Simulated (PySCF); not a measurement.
diiodomethane (CH$_{2}$I$_{2}$), singlet, geometry from GFN2-xTB (all electrons, no relativity).

Input for PySCF:
```python
from pyscf import gto, scf, mcscf
import numpy

mol = gto.M(
    atom='''
I    -1.80198718    0.08325391    0.03842771
C     0.00609993   -1.07118000    0.02922270
I     1.80093487    0.10153686   -0.04346896
H     0.02976876   -1.65892890    0.93928612
H    -0.01059605   -1.70790206   -0.84743611
''',
    basis='sto-3g',
    verbose=4,
)

mf = scf.RHF(mol)
mf.kernel()
mc = mcscf.CASCI(mf, 5, 4)
mc.fix_spin_(ss=0.0)
mc.kernel()
occ = numpy.linalg.eigvalsh(mc.fcisolver.make_rdm1(mc.ci, mc.ncas, mc.nelecas))[::-1]
ss = mc.fcisolver.spin_square(mc.ci, mc.ncas, mc.nelecas)[0]
print('natural occupations', occ.round(4), ' <S^2>', round(ss, 4))
```

### Question
What does this run give for the SCF-reference Mulliken (on the basis functions themselves) charges in atom order, SCF-reference dipole moment, nuclear repulsion energy, natural occupations of the active orbitals?

### Answer

```
Item                                                                                                                    Result
--------------------------------------------------------------------------------  --------------------------------------------
SCF-reference Mulliken (on the basis functions themselves) charges in atom order  I1 0.04, C2 -0.27, I3 0.04, H4 0.10, H5 0.10
SCF-reference dipole moment                                                                                             1.67 D
nuclear repulsion energy                                                                                           617.3043 Eh
natural occupations of the active orbitals                                                        2.00, 2.00, 0.00, 0.00, 0.00
```
